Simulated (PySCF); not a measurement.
## Heteronuclear NMR

Numbering as in the mapped SMILES `[CH3:1][c:2]1[c:3]([F:4])[pH:5][c:6]([SiH3:7])[c:8]1[CH3:9]` (H(Xn): hydrogen on atom n).

- GFN2-xTB geometry
- σ from GIAO-PBE0/pcSseg-1
- run in PySCF
- non-relativistic Hamiltonian, a single conformation, averaged over atoms made equivalent by symmetry, fast rotation or ring inversion, gas phase

Problem. Predict the 19F NMR data.

Solution. 
```
atoms                      environment  σ (ppm)  δ (ppm)
   F4  fluorine on an unsaturated ring    295.4   -120.5
```

Shieldings were converted by a linear fit to measured shifts: 19F: δ = 146.13 − 0.903σ +14.6 on sp3 carbon (rms 6.0 ppm, 223 shifts, 7.0 ppm with the 5 outliers that the fit left out vs CFCl3, solution or neat liquid). Occasional misses reach two or three times the rms, and more in compound classes unlike the fitted ones.

On a 400 MHz spectrometer 19F resonates near 376.4 MHz, so 1 ppm is 376.4 Hz.

Problem. Where does 31P resonate?

Solution. 
```tsv
atoms	environment	σ (ppm)	δ (ppm)
P5	ring phosphorus	397.4	-59.1
```

Shieldings were converted by a linear fit to measured shifts: 31P: δ = 270.09 − 0.828σ (rms 18.1 ppm, 64 shifts vs H3PO4, solution or neat liquid). A few per cent of atoms miss by over 2 rms, more outside the fitted compound classes.

On a 500 MHz spectrometer 31P resonates near 202.4 MHz, so 1 ppm is 202.4 Hz.

Problem. Predict the 29Si NMR data.

Solution. 
```tsv
atoms	environment	σ (ppm)	δ (ppm)
Si7	silicon bonded to C, 3 H	436.6	-78.9
```

Shieldings were converted by a linear fit to measured shifts: 29Si (scatter 8.9 ppm rms, 25.8 ppm with the 6 outliers that the fit left out vs TMS, solution or neat liquid). Occasional misses reach two or three times the rms, and more in compound classes unlike the fitted ones.

On a 600 MHz spectrometer 29Si resonates near 119.2 MHz, so 1 ppm is 119.2 Hz.

The PBE0/pcSseg-1 NMR shielding run behind this (19 atoms in its input) took 2.1 min (wall time) on one thread (processor not recorded).
